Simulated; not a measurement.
Gas-phase electronic energies from the program, PBE0-D4/def2-TZVP geometries. CCSD(T)/CBS adds triple-zeta CCSD(T) − MP2 to the extrapolated MP2 energy (def2 sets, frozen cores). DFT in def2-TZVPP. B3LYP here is the variant with VWN-RPA as its local correlation; programs differ in this. def2 core potentials past Kr. For Ga, Te outer-core shells are correlated without core-valence functions, which leaves a few kJ/mol of doubt a bond. Scalar relativity is left out up to krypton. Each species was taken in one conformer, which may not be the lowest.

`CB[TeH]` + `C[O][Ga]([OH])[SH]` → `C[O][Ga]([SH])[O]C` + `B[TeH]`  (substitution at a C–B bond)

`CB[TeH]`:

```xyz
8

C     0.770   -0.525    0.221
B    -0.302    0.564    0.503
Te   -1.874    1.114   -0.808
H     1.767   -0.072    0.282
H     0.747   -1.272    1.025
H     0.680   -1.041   -0.735
H    -0.308    1.191    1.523
H    -1.480    0.040   -2.011
```

`C[O][Ga]([OH])[SH]`:

```xyz
10

C     1.182   -1.440    0.121
O     0.181   -0.830   -0.656
Ga   -0.637    0.673   -0.188
O    -1.870    1.316   -1.291
S    -0.169    1.711    1.677
H     2.143   -1.397   -0.402
H     1.315   -0.973    1.106
H     0.927   -2.492    0.283
H    -1.987    0.771   -2.073
H    -1.085    2.662    1.423
```

`C[O][Ga]([SH])[O]C`:

Z-matrix (Å, degrees):
```
C
O 1 1.406
H 1 1.098 2 113.4
H 1 1.095 2 109.3 3 -120.1
H 1 1.096 2 110.3 3 121.1
Ga 2 1.774 1 123.2 3 -12.8
O 6 1.769 2 117.1 1 -178.8
S 6 2.185 2 122.4 1 1.5
C 7 1.411 6 122.1 2 -0.1
H 8 1.344 6 91.5 2 178.8
H 9 1.095 7 109.6 6 -118.8
H 9 1.095 7 109.4 6 122.7
H 9 1.095 7 113.2 6 2.0
```

`B[TeH]`:

```xyz
5

B     0.542   -0.213    0.430
Te   -1.120   -0.547   -0.806
H     0.932    0.892    0.634
H     1.052   -1.181    0.899
H    -1.407    1.049   -1.157
```

```
             level  ΔE (kJ/mol)  difference from CCSD(T)/CBS
            PBE-D4        108.9                         -1.6
         r2SCAN-D4        110.6                          0.1
           PBE0-D4        110.6                          0.1
          B3LYP-D4        102.9                         -7.6
           ωB97X-V        104.1                         -6.4
           ωB97M-V        109.4                         -1.1
            B2PLYP        105.7                         -4.8
               PBE        109.1                         -1.4
            r2SCAN        110.9                          0.4
              PBE0        110.8                          0.3
             B3LYP        103.0                         -7.5
     HF/def2-TZVPP         96.0                        -14.5
    MP2/def2-TZVPP        113.5                          3.0
SCS-MP2/def2-TZVPP        105.4                         -5.1
   CCSD/def2-TZVPP        105.0                         -5.5
CCSD(T)/def2-TZVPP        105.2                         -5.3
     HF/def2-QZVPP         95.9                        -14.6
    MP2/def2-QZVPP        116.5                          6.0
SCS-MP2/def2-QZVPP        108.6                         -1.9
      HF/CBS(def2)         95.9                        -14.6
     MP2/CBS(def2)        118.8                          8.3
    CCSD/CBS(def2)        110.3                         -0.2
       CCSD(T)/CBS        110.5                            0
```

Largest T1 diagnostic among the species: 0.015.

In def2-TZVPP, CCSD(T) changes the Hartree–Fock value by +9.2 kJ/mol (the triples alone add +0.2 kJ/mol) and MP2 changes it by +17.4 kJ/mol.

CCSD(T)/CBS has its own doubt, a few kJ/mol and more with outer-core shells, so smaller differences from it don't rank the levels.

Wall-clock times of runs on species here (5 to 13 atoms): PBE0-D4/def2-TZVPP single point (4 runs), 1.1 to 6 s each on 2 threads, plus one NVIDIA H100 GPU for one of the runs; B3LYP-D4/def2-TZVPP single point (4 runs), 1.4 to 8 s each on 2 threads, plus one NVIDIA H100 GPU for one of the runs; wB97X-V/def2-TZVPP single point (4 runs), 2.9 to 11 s each on 2 threads, plus one NVIDIA H100 GPU for one of the runs; MP2/def2-QZVPP single point (3 runs), 5.5 to 15 s each on 2 threads, plus one NVIDIA H100 GPU for 2 of the runs; PBE0-D4/def2-TZVP relaxation (4 runs), 7 to 92 s each on 2 threads, plus one NVIDIA H100 GPU for 2 of the runs; CCSD(T)/def2-QZVPP single point, 7.5 min on 2 threads. They ran on various AMD EPYC, Arm Neoverse and Intel Xeon processors. The hosts and some GPUs were shared, so the times are rough. The program was a development build.
